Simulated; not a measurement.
Results of a calculation; reference values are marked as such.
Coherent X-ray form factor from a spherical all-electron density. Code: a radial shooting solver on a logarithmic mesh with Libxc functionals. Model: Dirac Kohn-Sham, BLYP, spin-unpolarised, spherical densities, point nucleus.

sin(theta)/lambda (1/angstrom),f0 (electrons)
0.05,88.515
0.1,84.896
0.15,80.533
0.2,76.132
0.25,71.886
0.3,67.880
0.4,60.776
0.5,54.811
0.6,49.694
0.8,41.335
1,34.943
1.25,28.772
1.5,23.909
2,17.449

The species is in the configuration that NIST lists as its ground one. Which atom or ion scatters so?

Answer. The protactinium ion Pa+, [Rn] 5f2 7s2. Extrapolating in s^2 from the first two rows gives f0(0) = 89.7, near the electron count 90; among species with that count, the fall with angle is slower the higher Z, and the table is that of Z = 91; from so few rows the species is fixed only to a neighbour or two.

Run time: the run behind this took 0.21 s on one thread (processor not recorded).
